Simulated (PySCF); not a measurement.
Q: What does the PBE0-D3(BJ)/def2-SVP structure of `[CH3][Ge]([CH3])([CH3])[CH2]C` (GeEtMe3) look like in three dimensions?

A: 
```xyz
20
C5H14Ge angstrom
Ge    -0.1616   -0.2347   -0.4134
C     -0.1230   -0.2381    1.5522
C      0.6172    0.9444    2.1648
H      0.3323   -1.1898    1.8757
H     -1.1677   -0.2667    1.9067
H      0.6094    0.9122    3.2666
H      1.6732    0.9707    1.8503
H      0.1686    1.9055    1.8660
C      1.6720   -0.2593   -1.1007
H      2.2053    0.6641   -0.8292
H      1.6755   -0.3443   -2.1980
H      2.2313   -1.1130   -0.6885
C     -1.0684    1.3809   -1.0495
H     -1.1323    1.3819   -2.1480
H     -0.5252    2.2857   -0.7377
H     -2.0911    1.4378   -0.6469
C     -1.1207   -1.8189   -1.0477
H     -2.1491   -1.8378   -0.6565
H     -0.6114   -2.7378   -0.7196
H     -1.1718   -1.8287   -2.1470
```

Any rigid rotation of these coordinates is as good. Atoms count from 1 in this order. Ge1 (germanium bonded to 4 C) is tetrahedral (angles from 109.3° to 109.6°).

Bonds between heavy atoms (Å): Ge1–C2 1.966, Ge1–C9 1.958, Ge1–C13 1.959, Ge1–C17 1.958, C2–C3 1.524.

Method used: PBE0-D3(BJ)/def2-SVP geometry optimisation, gas phase in PySCF 2.14.0.

No frequency check.

Cost: the PBE0-D3(BJ)/def2-SVP geometry optimisation behind this (20 atoms in its input) needed 96 s on one thread of Intel Xeon at 2.8 GHz, with a peak memory of 0.74 GiB. The host was shared with other jobs, which can slow a run.
